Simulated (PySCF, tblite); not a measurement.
Computed geometry: GFN2-xTB, gas phase. One conformer each, none proved a minimum here. Atom numbers follow the mapped SMILES.

Task: Order the C–N distances, shortest first.
A. C7–N8 in `[CH3:1][CH:2]([CH3:3])[c:4]1[cH:5][o:6][cH:7][n:8]1` with C1–C2–C4–C5 119°
B. N1–C2 in `[NH2:1][C:2](=[O:3])[CH:4]1[CH2:5][CH:6]=[CH:7][CH2:8]1` with H–N1–C2–O3 0° and 180°, N1–C2–C4–C5 58°, C2–C4–C5–C6 -105°, C4–C5–C6–C7 -9°, C6–C7–C8–C4 10°, C2–C4–C8–C7 105°
C. N6–C7 in `[O:1]=[CH:2][C@@H:3]1[CH2:4][CH:5]=[N:6][CH2:7][CH2:8]1` with O1–C2–C3–C4 -16°, C2–C3–C4–C5 -82°, C3–C4–C5–N6 -12°, C5–N6–C7–C8 -18°, N6–C7–C8–C3 47°
D. N1–C2 in `[N:1]#[C:2][c:3]1[cH:4][cH:5][cH:6][c:7]2[s:8][cH:9][n:10][c:11]12`
E. N3–C4 in `[CH3:1][CH2:2][N:3]([CH3:4])[CH3:5]` with C1–C2–N3–C4 -68°

Result: D (1.146 Å), A (1.289 Å), B (1.353 Å), C (1.436 Å), E (1.448 Å).

- 1.146 Å: drawn triple, nitrile nitrogen to nitrile carbon
- 1.289 Å: aromatic, aromatic CH next to a ring nitrogen to pyridine-type nitrogen, in a 5-membered ring
- 1.353 Å: drawn single, amide nitrogen to amide carbonyl carbon
- 1.436 Å: drawn single, imine nitrogen to sp3 carbon bound to nitrogen, in a 6-membered ring
- 1.448 Å: drawn single, tertiary amine nitrogen to N-methyl carbon

Task: Order the C–O distances, shortest first.
A. C2–O3 in `[NH2:1][C:2](=[O:3])[CH:4]1[CH2:5][CH:6]=[CH:7][CH2:8]1` with H–N1–C2–O3 0° and 180°, N1–C2–C4–C5 58°, C2–C4–C5–C6 -105°, C4–C5–C6–C7 -9°, C6–C7–C8–C4 10°, C2–C4–C8–C7 105°
B. O1–C2 in `[O:1]=[CH:2][C@@H:3]1[CH2:4][CH:5]=[N:6][CH2:7][CH2:8]1` with O1–C2–C3–C4 -16°, C2–C3–C4–C5 -82°, C3–C4–C5–N6 -12°, C5–N6–C7–C8 -18°, N6–C7–C8–C3 47°
C. C5–O6 in `[CH3:1][CH:2]([CH3:3])[c:4]1[cH:5][o:6][cH:7][n:8]1` with C1–C2–C4–C5 119°

Result: B (1.198 Å), A (1.210 Å), C (1.354 Å).

- 1.198 Å: drawn double, aldehyde oxygen to aldehyde carbon
- 1.210 Å: drawn double, amide carbonyl carbon to amide oxygen
- 1.354 Å: aromatic, aromatic CH next to a ring oxygen to furan-type oxygen, in a 5-membered ring

Task: Rank these C–C bonds from shortest to longest.
A. C6–C7 in `[CH3:1][CH2:2][CH2:3][O:4][CH2:5][CH2:6][CH3:7]` with C1–C2–C3–O4 -179°, C2–C3–O4–C5 -164°, C3–O4–C5–C6 -70°, O4–C5–C6–C7 -172°
B. C2–C3 in `[O:1]=[CH:2][C@@H:3]1[CH2:4][CH:5]=[N:6][CH2:7][CH2:8]1` with O1–C2–C3–C4 -16°, C2–C3–C4–C5 -82°, C3–C4–C5–N6 -12°, C5–N6–C7–C8 -18°, N6–C7–C8–C3 47°
C. C3–C4 in `[N:1]#[C:2][c:3]1[cH:4][cH:5][cH:6][c:7]2[s:8][cH:9][n:10][c:11]12`
D. C4–C5 in `[CH3:1][CH:2]([CH3:3])[c:4]1[cH:5][o:6][cH:7][n:8]1` with C1–C2–C4–C5 119°

Result: D (1.362 Å), C (1.390 Å), B (1.509 Å), A (1.523 Å).

- 1.362 Å: aromatic, substituted aromatic carbon to aromatic CH next to a ring oxygen, in a 5-membered ring
- 1.390 Å: aromatic, substituted aromatic carbon to aromatic CH carbon, in a 6-membered ring
- 1.509 Å: drawn single, aldehyde carbon to sp3 carbon next to a carbonyl
- 1.523 Å: drawn single, chain CH2 carbon to methyl carbon

Task: Order these C–C–N angles, narrowest first.
A. C5–C4–N8 in `[CH3:1][CH:2]([CH3:3])[c:4]1[cH:5][o:6][cH:7][n:8]1` with C1–C2–C4–C5 119°
B. N6–C7–C8 in `[O:1]=[CH:2][C@@H:3]1[CH2:4][CH:5]=[N:6][CH2:7][CH2:8]1` with O1–C2–C3–C4 -16°, C2–C3–C4–C5 -82°, C3–C4–C5–N6 -12°, C5–N6–C7–C8 -18°, N6–C7–C8–C3 47°
C. C3–C11–N10 in `[N:1]#[C:2][c:3]1[cH:4][cH:5][cH:6][c:7]2[s:8][cH:9][n:10][c:11]12`
D. C1–C2–N3 in `[CH3:1][CH2:2][N:3]([CH3:4])[CH3:5]` with C1–C2–N3–C4 -68°

Result: A (107.7°), D (112.3°), B (114.7°), C (126.3°).
